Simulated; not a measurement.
Values are calculated unless marked as measured or tabulated.
Species: Fr30+. Configuration: [Kr] 4d10 4f11 (the NIST ground configuration).

Code: a radial shooting solver on a logarithmic mesh with Libxc functionals. Model: scalar-relativistic Kohn-Sham, PBE, spin-polarised, spherical densities, finite nucleus; open shells are filled with parallel spins first (spin-orbit coupling, left out, can overturn this in heavy ions); Fermi nuclear charge, rms radius 5.6951 fm.

Energy parts (eV):
part                       energy
total                  -648151.17
kinetic                 747047.22
electron-nucleus      -1573902.25
Hartree                 189360.66
exchange-correlation    -10656.80

Orbitals (lengths in bohr, moments of r in powers of bohr):
orbital  occ.  eigenvalue (eV)       <r^4>      <r>  <1/r>
1s up       1        -102257.0   2.624e-07  0.01480  111.3
1s down     1        -102257.0   2.624e-07  0.01480  111.3
2s up       1        -19472.60  0.00003686  0.06221  26.21
2s down     1        -19472.47  0.00003686  0.06221  26.21
2p up       3        -16614.12  0.00003189  0.05717  22.51
2p down     3        -16614.01  0.00003188  0.05717  22.51
3s up       1        -5493.070    0.001299   0.1602  9.715
3s down     1        -5489.551    0.001297   0.1602  9.720
3p up       3        -4686.134    0.001489   0.1631  8.659
3p down     3        -4682.474    0.001486   0.1631  8.664
3d up       5        -3926.112    0.001139   0.1480  8.083
3d down     5        -3923.301    0.001136   0.1479  8.088
4s up       1        -1982.969     0.02514   0.3439  4.300
4s down     1        -1977.703     0.02519   0.3440  4.296
4p up       3        -1711.813     0.03283   0.3651  3.860
4p down     3        -1706.860     0.03293   0.3654  3.855
4d up       5        -1420.703     0.03893   0.3747  3.527
4d down     5        -1415.812     0.03911   0.3751  3.522
4f up       7        -1110.595     0.03886   0.3633  3.232
4f down     4        -1105.106     0.03926   0.3641  3.227

The highest occupied level is 4f down at -1105.1 eV. Spin moment in Bohr magnetons: 3. The spin density at the nucleus is -36.30 e/bohr^3 (1s 0.11, 2s -7.10, 3s -68.21, 4s 38.91). For comparison, the ionisation energy in NIST's Atomic Spectra Database is 1110 eV (theoretical). In exact Kohn-Sham theory the highest level is minus the ionisation energy, but local and semilocal functionals leave it too shallow, through self-interaction and a potential that decays too fast; potentials with the right tail come closer. The density falls to 0.001 e/bohr^3 at r = 1.17 bohr. The electron density at the nucleus is 4.452e+06 e/bohr^3 (large components only).

Timing: the run behind this took 0.22 s of wall time on one thread (processor not recorded).
